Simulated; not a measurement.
Results of a calculation; reference values are marked as such.
All-electron atom: Og VI in [Rn] 5f14 6d10 7s2 7p(1/2: 1, 3/2: 0) (not the ground configuration).

Level of theory: Dirac Kohn-Sham, PBE, spin-unpolarised, spherical densities, finite nucleus; Fermi nuclear charge, rms radius 6.14 fm (estimated from 0.836 A^(1/3) + 0.57 fm) (a radial shooting solver on a logarithmic mesh with Libxc functionals).

Energy parts (hartree):
part                        energy
total                  -54837.2842
kinetic                 83812.0250
electron-nucleus      -156742.8269
Hartree                 18877.3987
exchange-correlation     -783.8810

Orbitals (lengths in bohr, moments of r in powers of bohr; <r^-3> diverges for s and p1/2):
orbital,occ.,eigenvalue (hartree),<r^4>,<r^-3>
1s1/2,2,-8143.856,4.395e-08,-
2s1/2,2,-1702.384,5.037e-06,-
2p1/2,2,-1669.950,2.486e-06,-
2p3/2,4,-1126.988,9.223e-06,91140
3s1/2,2,-463.6881,0.0001849,-
3p1/2,2,-445.5719,0.0001448,-
3p3/2,4,-313.0479,0.0003707,25460
3d3/2,4,-282.4496,0.0002201,4629
3d5/2,6,-261.5142,0.0002754,2923
4s1/2,2,-137.8248,0.003453,-
4p1/2,2,-128.4232,0.003245,-
4p3/2,4,-89.98619,0.007202,7658
4d3/2,4,-74.90998,0.006679,1377
4d5/2,6,-69.10973,0.007999,834.5
4f5/2,6,-49.41784,0.006261,230.9
4f7/2,8,-47.68208,0.006804,206.6
5s1/2,2,-39.44319,0.04805,-
5p1/2,2,-35.03772,0.05088,-
5p3/2,4,-23.59879,0.1099,2278
5d3/2,4,-17.06518,0.1377,377.2
5d5/2,6,-15.51688,0.1653,223.8
6s1/2,2,-9.90834,0.7199,-
6p1/2,2,-8.17318,0.8877,-
5f5/2,6,-7.67287,0.2839,49.41
5f7/2,8,-7.31259,0.3113,43.54
6p3/2,4,-5.43048,2.142,518.1
6d3/2,4,-3.30211,4.431,66.10
6d5/2,6,-3.03732,5.531,37.85
7s1/2,2,-2.76743,14.54,-
7p1/2,1,-2.25561,21.70,-
7p3/2,0,-1.74791,49.65,97.88

The highest occupied level is 7p1/2 at -61.378 eV. Summed over all electrons, <r^2> = 50.43 bohr^2, which gives a Langevin (diamagnetic) susceptibility term of -39.9 x 10^-6 cm^3/mol. The density falls to 0.001 e/bohr^3 at r = 3.26 bohr.

Run time: the calculation behind this took 0.26 s of wall time on one thread (processor not recorded).
